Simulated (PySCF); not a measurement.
**Ionisation energy along the 5-electron series**

Calculated with PySCF 2.14 and a two-component X2C-1e Hamiltonian (Gaussian nucleus, no Breit or QED terms), each ion in its own even-tempered basis scaled to its charge; GMP2 freezes nothing and drops the highest virtual spinors. Values in eV. NIST values: (m) measured, (s) semi-empirical, (t) theoretical.

| ion | configuration | GHF (spin-free) | GMP2 (spin-free) | GHF (screened spin-orbit) | GMP2 (screened spin-orbit) | NIST |
| --- | --- | --- | --- | --- | --- | --- |
| Bk⁹²⁺ | [He] 2s2 2p1 | 32190.0 | 32190.4 | 36201.0 | 36197.7 | 36200 ± 400 (t) |
| Cf⁹³⁺ | [He] 2s2 2p1 | 32931.2 | 32931.6 | 37165.7 | 37162.5 | 37100 ± 400 (t) |
| Es⁹⁴⁺ | [He] 2s2 2p1 | 33682.8 | 33683.2 | 38152.5 | 38149.3 | 38100 ± 400 (t) |

Between Z = 97 and Z = 99 the GMP2 (screened spin-orbit) value grows as Z to the power 2.57.
